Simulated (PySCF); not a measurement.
Isomers of C7H9FGe, mass 185.990 u with the commonest isotopes. Method: PBE0-D3(BJ)/def2-SVP geometry optimisation, gas phase (PySCF 2.14.0). One conformer each, none proved a minimum here; rigid rotors.

Question: Order these by rotational constant C, smallest first.
A. `[CH2:1]=[CH:2][C:3]1=[CH:4][C:5]([F:6])=[CH:7][Ge@H:8]1[CH3:9]` with C1–C2–C3–C4 178°
B. `[CH2:1]=[C:2]([CH3:3])[C:4]1=[C:5]([F:6])[CH:7]=[CH:8][GeH2:9]1` with C1–C2–C4–C5 -179°
C. `[CH2:1]=[CH:2][CH2:3][Ge@H:4]1[CH:5]=[CH:6][CH:7]=[C:8]1[F:9]` with C1–C2–C3–Ge4 -100°, C2–C3–Ge4–C5 -40°
D. `[F:1][CH2:2][c:3]1[cH:4][cH:5][c:6]([GeH3:7])[cH:8][cH:9]1` with F1–C2–C3–C4 -90°
E. `[CH2:1]=[C:2]([F:3])[Ge@H:4]1[CH:5]=[CH:6][CH:7]=[C:8]1[CH3:9]` with C1–C2–Ge4–C5 129°

Answer: D (398.8 MHz), B (650.0 MHz), A (676.6 MHz), E (844.7 MHz), C (934.4 MHz).

Question: Order these by radius of gyration √(Σ m r²/M), largest first.
A. `[F:1][CH2:2][c:3]1[cH:4][cH:5][c:6]([GeH3:7])[cH:8][cH:9]1` with F1–C2–C3–C4 -90°
B. `[CH2:1]=[CH:2][C:3]1=[CH:4][C:5]([F:6])=[CH:7][Ge@H:8]1[CH3:9]` with C1–C2–C3–C4 178°
C. `[CH2:1]=[CH:2][CH2:3][Ge@H:4]1[CH:5]=[CH:6][CH:7]=[C:8]1[F:9]` with C1–C2–C3–Ge4 -100°, C2–C3–Ge4–C5 -40°

Answer: A (2.636 Å), B (2.048 Å), C (1.922 Å).

Question: Order these by rotational constant B, largest first.
A. `[CH2:1]=[CH:2][CH2:3][Ge@H:4]1[CH:5]=[CH:6][CH:7]=[C:8]1[F:9]` with C1–C2–C3–Ge4 -100°, C2–C3–Ge4–C5 -40°
B. `[CH2:1]=[C:2]([F:3])[Ge@H:4]1[CH:5]=[CH:6][CH:7]=[C:8]1[CH3:9]` with C1–C2–Ge4–C5 129°
C. `[F:1][CH2:2][c:3]1[cH:4][cH:5][c:6]([GeH3:7])[cH:8][cH:9]1` with F1–C2–C3–C4 -90°
D. `[CH2:1]=[CH:2][C:3]1=[CH:4][C:5]([F:6])=[CH:7][Ge@H:8]1[CH3:9]` with C1–C2–C3–C4 178°

Answer: A (1065 MHz), D (1007 MHz), B (984.2 MHz), C (421.2 MHz).

```
                        SMILES  point group  Ia (u·Å²)  Ib (u·Å²)  Ic (u·Å²)      κ  μa (D)  μb (D)  μc (D)
  C=C[CH2][Ge@H]1[CH]=CC=[C]1F           C1     359.29     474.62     540.85  -0.45    0.46    1.16    0.50
          FCc1cc[c]([GeH3])cc1            –     118.69    1199.81    1267.10  -0.99    0.44    0.02    1.45
  C=[C](F)[Ge@H]1[CH]=CC=[C]1C           C1     282.43     513.49     598.32  -0.70    0.33    0.37    0.98
C=C[C]1=CC(F)=[CH][Ge@H]1[CH3]           C1     310.96     501.82     746.91  -0.30    1.75    0.31    0.44
  C=C(C)[C]1=C(F)C=[CH][GeH2]1      near Cs     309.20     477.89     777.50  -0.17    0.88    0.07    0.03
```

Run times: 5 timed runs behind this (PBE0-D3(BJ)/def2-SVP geometry optimisation; inputs of 18 atoms) took 3.9 to 11 min of wall time each (median 8.1 min), on one thread of Arm Neoverse N1 or Intel Xeon at 2.5 GHz. The hosts were shared with other jobs.
